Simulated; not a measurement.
The first iterations of a band of CH6BNO + H3N (14 atoms, charge 0, multiplicity 1).

All numbers below come from an electronic-structure code, RKS revPBE-D4/6-31G*.

```
movable images  : 7
climbing image  : yes
spring          : 5.0 eV/Å²
optimiser       : quadratic models (default)
start path      : through a guess of the saddle point
force threshold : 0.05 eV/Å
iteration limit : 60
end points      : relaxed
```

First end point:

```xyz
14
Properties=species:S:1:pos:R:3
B 0.456 0.166 -0.120
C 0.442 0.385 1.472
H -0.582 0.285 1.881
H 1.062 -0.376 1.986
H 0.822 1.375 1.783
N 0.988 1.186 -0.966
H 1.017 1.086 -1.978
H 1.362 2.063 -0.622
O -0.025 -0.978 -0.724
H -0.369 -1.623 -0.042
N -0.961 -2.771 1.250
H -0.665 -3.745 1.118
H -0.579 -2.472 2.155
H -1.981 -2.793 1.363
```

Last end point:

```xyz
14
Properties=species:S:1:pos:R:3
B 0.095 -0.859 -0.584
C -0.278 0.206 2.662
H -0.616 0.562 3.648
H 0.676 0.686 2.395
H -1.022 0.453 1.891
N 1.284 -0.095 -0.831
H 2.201 -0.528 -0.891
H 1.217 0.763 -1.370
O -1.125 -0.198 -0.794
H -1.873 -0.801 -0.636
N 0.153 -2.237 -0.150
H -0.627 -2.650 0.358
H 1.038 -2.627 0.170
H -0.133 -0.886 2.688
```

| iteration | highest image above the first end (eV) | largest band force component (eV/Å) |
| --- | --- | --- |
| 1 | 9.406 | 23.981 |
| 2 | 5.625 | 5.170 |
| 3 | 3.986 | 2.327 |
| 4 | 2.660 | 2.153 |
| 5 | 1.944 | 1.625 |
| 6 | 1.883 | 1.177 |
| 7 | 2.149 | 1.709 |
| 8 | 2.209 | 0.821 |
| 9 | 2.302 | 1.063 |
| 10 | 2.405 | 1.280 |
| 11 | 2.494 | 0.784 |

**Question.** Does the band converge within its limit, and where does its top end?

**Answer.** The forces met the threshold. It ended after 34 iterations with the highest image 2.187 eV above the first end. The profile has 2 maxima (images 5, 7) with wells between them (image 6): this band takes more than one step, which may be the mechanism or a detour left from its start path. Neighbouring images differ by up to 2.6 eV, so the band resolves the path poorly. A vibrational analysis at the climbing image gives one clearly imaginary mode, 1257i cm⁻¹: a first-order saddle point. The orbitals stay closed-shell, which can raise the energy where a bond breaks towards radicals; this wasn't checked here.

Time of the run: 5.2 min on 2 threads of Intel(R) Xeon(R) Platinum 8488C (Sapphire Rapids), on a shared host, peak memory 0.16 GiB.
